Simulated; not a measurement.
Reaction (isomerisation): `O[SiH2]C[SiH2]Cl` → `[SiH3]O[SiH2]CCl`

Isolated molecules relaxed with PBE0-D4/def2-TZVP; ΔE leaves out vibrations. CCSD(T)/CBS adds triple-zeta CCSD(T) − MP2 to the extrapolated MP2 energy (def2 sets, frozen cores). Functionals use def2-TZVPP. B3LYP here is the variant with VWN-RPA as its local correlation; programs differ in this. Each species was taken in one conformer, which may not be the lowest.

```tsv
level	ΔE (kJ/mol)	difference from CCSD(T)/CBS
PBE-D4	80.4	7.1
r2SCAN-D4	78.5	5.2
PBE0-D4	81.0	7.7
B3LYP-D4	65.2	-8.1
ωB97X-V	71.2	-2.1
ωB97M-V	75.5	2.2
B2PLYP	69.5	-3.8
PBE	81.6	8.3
r2SCAN	78.8	5.5
PBE0	82.1	8.8
B3LYP	67.2	-6.1
HF/def2-TZVPP	56.6	-16.7
MP2/def2-TZVPP	78.0	4.7
SCS-MP2/def2-TZVPP	68.2	-5.1
CCSD/def2-TZVPP	70.2	-3.1
CCSD(T)/def2-TZVPP	71.7	-1.6
HF/def2-QZVPP	54.8	-18.5
MP2/def2-QZVPP	78.3	5.0
SCS-MP2/def2-QZVPP	68.9	-4.4
HF/CBS(def2)	54.6	-18.7
MP2/CBS(def2)	79.6	6.3
CCSD/CBS(def2)	71.8	-1.5
CCSD(T)/CBS	73.3	0
```

Largest T1 diagnostic among the species: 0.011.

In def2-TZVPP, CCSD(T) changes the Hartree–Fock value by +15.1 kJ/mol (the triples alone add +1.5 kJ/mol) and MP2 changes it by +21.4 kJ/mol.

CCSD(T)/CBS has its own doubt, a few kJ/mol and more with outer-core shells, so smaller differences from it don't rank the levels.

Wall times of runs on species here (12 atoms): PBE-D4/def2-TZVPP single point (2 runs), 3.4 to 3.5 s each; B3LYP-D4/def2-TZVPP single point (2 runs), 7.5 to 8.5 s each; MP2/def2-QZVPP single point (2 runs), 30 to 32 s each; CCSD(T)/def2-TZVPP single point (2 runs), 4.1 to 4.4 min each. They ran on 4 threads of Arm Neoverse V1 or Arm Neoverse V2. The hosts were shared, and the program was a development build.
